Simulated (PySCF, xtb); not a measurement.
CH4ClFOSi, SMILES O([SiH](F)Cl)C.

GFN2-xTB (xtb 6.7.1) at its own geometry gives an orbital gap of 7.21 eV and a dipole moment of 3.17 D.

Coordinates come from a B3LYP-D3(BJ)/def2-SVP optimisation. Other conformers were not sampled.

Task: What does CAM-B3LYP/def2-TZVP run with PySCF give? (An estimate is asked for; the answer gives what the named calculation found.)

Result: gap 12.09 eV (levels -10.45 and 1.64 eV), dipole 2.35 D.
